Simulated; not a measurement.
Calculated with an electronic-structure code (gas phase, PBE0-D4/def2-TZVP geometries, no zero-point term in ΔE). CCSD(T)/CBS is the MP2 limit (def2-TZVPP, def2-QZVPP) plus CCSD(T) − MP2 in def2-TZVPP, frozen cores. DFT in def2-TZVPP. For Se outer-core shells are correlated without core-valence functions, which leaves a few kJ/mol of doubt a bond. Scalar relativity is left out up to krypton. One conformer a species, not always the lowest. Close contacts that the SMILES don't draw, and that count in the energies: N···B 1.76 Å in `B/C=[N]\[AlH][SiH3]`.

Reaction (ligand exchange at a B–C bond): `B/C=[N]\[AlH][SiH3]` + `Cl[SiH2][SeH]` → `B[Se][SiH2]Cl` + `C=[N][AlH][SiH3]`

```json
{"species": "`B/C=[N]\\[AlH][SiH3]`", "ωB97X-V energy (Eh)": "-653.74871"}
{"species": "`Cl[SiH2][SeH]`", "ωB97X-V energy (Eh)": "-3152.81118"}
{"species": "`B[Se][SiH2]Cl`", "ωB97X-V energy (Eh)": "-3178.27159"}
{"species": "`C=[N][AlH][SiH3]`", "ωB97X-V energy (Eh)": "-628.30938"}
```

**Question.** Work out ΔE.

**Answer.** ΔE = (-3178.27159) + (-628.30938) − (-653.74871) − (-3152.81118) = -0.02108 Eh = -55.3 kJ/mol. CCSD(T)/CBS gives -57.7 kJ/mol.

Largest T1 diagnostic among the species: 0.016.

In def2-TZVPP, CCSD(T) changes the Hartree–Fock value by +44.1 kJ/mol (the triples alone add +6.2 kJ/mol) and MP2 changes it by +49.3 kJ/mol.

Wall times of runs on species here (6 to 12 atoms): PBE0-D4/def2-TZVPP single point (4 runs), 2.4 to 3.5 s each on 2 to 4 threads; PBE0-D4/def2-TZVP vibrational analysis (2 runs), 80 s to 2.1 min each on 2 threads. They ran on Arm Neoverse V1 or Intel Xeon 6975P-C (where recorded). Some hosts were shared, so the times are rough. The program was a development build.
